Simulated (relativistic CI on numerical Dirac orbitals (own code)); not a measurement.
**Calculated levels, Es³⁺**

Calculated at this level of theory: Dirac-Coulomb-Breit CI, KLI orbitals optimised for each configuration, a model potential for QED, valence Slater integrals scaled by 0.85, P86 correlation energy added to each configuration (own radial code, finite nucleus).

CI space (outside the closed core [Xe] 4f14 5d10 6s2): 5f10 6p6, 5f9 6p6 6d, 5f9 6p6 7s, 5f9 6p6 7p, 5f12 6p4, 5f11 6p5, 5f9 6p6 8s, 5f9 6p6 7d, 5f9 6p6 6f, 5f8 6p6 7s2, 5f9 6p6 9s. Levels of other configurations are missing.

The lowest level is 5f10 6p6 5I_8, with 76 % of that term; Hund's rules for 5f10 6p6 give 5I with J = 8, in agreement.

```csv
No.,Configuration,Term,J,E (cm⁻¹),%,Landé g,jj configuration (%)
1,5f10 6p6,5I,8,0.0,76,1.216,5f7/2^4 (80)
2,5f10 6p6,5I,7,10542.5,89,1.160,5f5/2^5 5f7/2^5 (88)
3,5f10 6p6,3G,5,10771.9,42,1.203,5f7/2^4 (86)
4,5f10 6p6,3D,2,13065.7,30,1.253,5f7/2^4 (93)
5,5f10 6p6,5I,6,13408.7,50,1.119,5f7/2^4 (46)
6,5f10 6p6,5F,4,17786.0,37,1.165,5f7/2^4 (64)
7,5f10 6p6,5I,4,18789.0,27,0.952,5f5/2^5 5f7/2^5 (45)
8,5f10 6p6,5I,5,18931.3,48,1.066,5f5/2^5 5f7/2^5 (75)
9,5f10 6p6,3K,8,19684.5,39,1.096,5f5/2^5 5f7/2^5 (70)
10,5f10 6p6,5G,6,21695.7,62,1.240,5f5/2^5 5f7/2^5 (46)
11,5f10 6p6,5S,2,22055.4,50,1.572,5f5/2^5 5f7/2^5 (66)
12,5f10 6p6,3G,4,22519.7,30,1.137,5f5/2^5 5f7/2^5 (65)
13,5f10 6p6,5F,3,22938.0,64,1.240,5f5/2^5 5f7/2^5 (88)
14,5f10 6p6,3D,1,23515.8,46,0.414,5f5/2^5 5f7/2^5 (93)
15,5f10 6p6,5G,5,24986.1,34,1.254,5f5/2^5 5f7/2^5 (70)
16,5f10 6p6,3L,9,26531.7,83,1.094,5f5/2^5 5f7/2^5 (99)
17,5f10 6p6,3K,7,27254.7,55,1.029,5f5/2^5 5f7/2^5 (72)
18,5f10 6p6,3F,2,27318.7,45,0.824,5f5/2^5 5f7/2^5 (59)
19,5f10 6p6,5I,4,28059.2,27,1.084,5f5/2^5 5f7/2^5 (41)
20,5f10 6p6,5G,3,29028.6,36,1.055,5f5/2^5 5f7/2^5 (89)
21,5f10 6p6,3H,6,29757.5,55,1.147,5f5/2^4 5f7/2^6 (56)
22,5f10 6p6,3M,10,31532.0,92,1.092,5f5/2^5 5f7/2^5 (91)
23,5f10 6p6,5G,5,31673.6,43,1.111,5f5/2^4 5f7/2^6 (50)
24,5f10 6p6,3K,6,32332.1,47,0.965,5f5/2^5 5f7/2^5 (62)
25,5f10 6p6,3F,3,33692.7,30,1.252,5f5/2^5 5f7/2^5 (74)
26,5f10 6p6,5F,2,33736.5,57,1.145,5f5/2^4 5f7/2^6 (76)
27,5f10 6p6,3P,0,35624.3,79,,5f5/2^4 5f7/2^6 (46)
28,5f10 6p6,3I,5,35745.5,35,1.010,5f5/2^5 5f7/2^5 (69)
29,5f10 6p6,1L,8,35999.1,46,1.007,5f5/2^5 5f7/2^5 (55)
30,5f10 6p6,1G,4,36172.7,42,1.078,5f5/2^5 5f7/2^5 (62)
31,5f10 6p6,3P,1,36332.6,68,1.088,5f5/2^4 5f7/2^6 (69)
32,5f10 6p6,3G,3,36585.0,40,0.982,5f5/2^4 5f7/2^6 (82)
33,5f10 6p6,3L,8,37366.1,34,1.017,5f5/2^4 5f7/2^6 (86)
34,5f10 6p6,3I,7,37611.3,49,1.082,5f5/2^5 5f7/2^5 (48)
35,5f10 6p6,1D,2,37673.9,26,0.905,5f5/2^4 5f7/2^6 (52)
36,5f10 6p6,3I,6,37843.2,49,1.032,5f5/2^5 5f7/2^5 (53)
37,5f10 6p6,3H,4,38429.4,31,1.023,5f5/2^5 5f7/2^5 (48)
38,5f10 6p6,5G,4,39898.8,59,1.165,5f5/2^4 5f7/2^6 (86)
39,5f10 6p6,3P,2,40126.7,24,1.191,5f5/2^4 5f7/2^6 (83)
40,5f10 6p6,5D,4,40494.6,24,1.149,5f5/2^4 5f7/2^6 (50)
41,5f10 6p6,3F,2,40672.4,40,0.976,5f5/2^5 5f7/2^5 (52)
42,5f10 6p6,3L,7,41401.1,50,0.969,5f5/2^4 5f7/2^6 (65)
43,5f10 6p6,3M,9,42158.4,83,1.026,5f5/2^4 5f7/2^6 (99)
44,5f10 6p6,5D,1,42260.4,68,1.275,5f5/2^5 5f7/2^5 (59)
45,5f10 6p6,3H,6,43021.5,47,1.038,5f5/2^4 5f7/2^6 (57)
```

Energies count from the lowest computed level. Filled j subshells are mostly left out of the jj labels.

The mean weight of the leading LS term, summed over parents, in these 45 levels is 49 %, and that of the leading jj configuration (from the same eigenvectors) 68 %, so jj coupling describes them better and the LS labels are nominal.

Correlation outside the listed configurations is missing or only estimated: errors of thousands of cm⁻¹ between configurations and terms are usual at this charge. Rates and lifetimes follow the computed energies and can be off by large factors. The fine structure of a lone outer electron comes out too small, for d and f at times inverted, and misplaced configurations move strength between like terms.

LS names give the leading component of a level, which can be under half, so a name can repeat, a term be missing and a line seem to break the LS rules.

Timing: the calculation behind this took 12 s (wall time) on one thread (processor not recorded).
